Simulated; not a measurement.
Q: These are the eigenvalues of the occupied orbitals of an atom or ion with whole-number occupations (Ry). Method: Dirac Kohn-Sham, PW91, spin-unpolarised, spherical densities, finite nucleus; Fermi nuclear charge, rms radius of each element as measured or else 0.836 A^(1/3) + 0.57 fm; computed with a radial shooting solver on a logarithmic mesh with Libxc functionals.

| orbital | eigenvalue |
|---|---|
| 1s1/2 | -7035.354 |
| 2s1/2 | -1276.881 |
| 2p1/2 | -1228.781 |
| 2p3/2 | -1037.658 |
| 3s1/2 | -313.8319 |
| 3p1/2 | -291.8796 |
| 3p3/2 | -248.7963 |
| 3d3/2 | -212.7884 |
| 3d5/2 | -203.7274 |
| 4s1/2 | -76.25371 |
| 4p1/2 | -66.59096 |
| 4p3/2 | -55.82930 |
| 4d3/2 | -40.10075 |
| 4d5/2 | -38.09356 |
| 4f5/2 | -17.59746 |
| 4f7/2 | -17.11978 |
| 5s1/2 | -16.71525 |
| 5p1/2 | -13.25536 |
| 5p3/2 | -11.05639 |
| 5d3/2 | -6.11046 |
| 5d5/2 | -5.81703 |
| 6s1/2 | -4.22741 |
| 6p1/2 | -3.32662 |

Which element is it, and in what charge state? The configuration may be excited. Open shells, if any, fill j = l - 1/2 first.

A: Z = 85, astatine, charge +4: At4+ in [Hg] 6p1. The list shows which subshells hold electrons but not how many an open one holds; the 1s level, -3517.7 hartree, gives Z - s = 83.9 by -(Z - s)^2/2, which with screening and relativity narrows Z to a few neighbours, and the depths of the outer levels then fix element, charge and occupations together.

Run time: the calculation behind this took 0.19 s on one thread (processor not recorded).
